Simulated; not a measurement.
Reactions of ClH4InO2Si (`[OH][In]([Cl])[O][SiH3]`).

Calculated with an electronic-structure code (gas phase, PBE0-D4/def2-TZVP geometries, no zero-point term in ΔE). CBS: MP2 limit from def2 TZ/QZ plus the TZ coupled-cluster correction, frozen cores. This one scheme is used for every species. Elements past krypton have def2 core potentials. For Br, In, Te outer-core shells are correlated without core-valence functions, which leaves a few kJ/mol of doubt a bond. Scalar relativity is left out up to krypton. One conformer a species, not always the lowest.

Question: Order these by ΔE at CCSD(T)/CBS, lowest first. (Best estimate.)
A. `[OH][In]([Cl])[O][SiH3]` + HBr → `[OH][In]([Cl])[Br]` + `O[SiH3]`
B. `[OH][In]([Cl])[O][SiH3]` → `[OH][In]([OH])[Cl]` + `[SiH2]`
C. `[OH][In]([Cl])[O][SiH3]` + `C[O][Al]([OH])[OH]` → `C[O][Al]([OH])[O][SiH3]` + `[OH][In]([OH])[Cl]`
D. `[OH][In]([Cl])[O][SiH3]` + `[CH3][AlH][TeH]` → `[CH3][AlH][Te][SiH3]` + `[OH][In]([OH])[Cl]`
E. `[OH][In]([Cl])[O][SiH3]` + `O[SiH3]` → `[SiH3][O][In]([Cl])[O][SiH3]` + H₂O

Answer: A (-0.93 eV), E (-0.20 eV), C (-0.08 eV), D (+0.36 eV), B (+3.48 eV).

Largest T1 diagnostic: 0.016, for `[OH][In]([OH])[Cl]`.

Wall times of runs on species here: PBE0-D4/def2-TZVP vibrational analysis (9 runs), 0.8 s to 4.5 min each. They ran on 2 to 4 threads of various AMD EPYC and Arm Neoverse processors (where recorded), plus one NVIDIA H100 GPU for one of the runs. Some shared hosts and GPUs; development build.
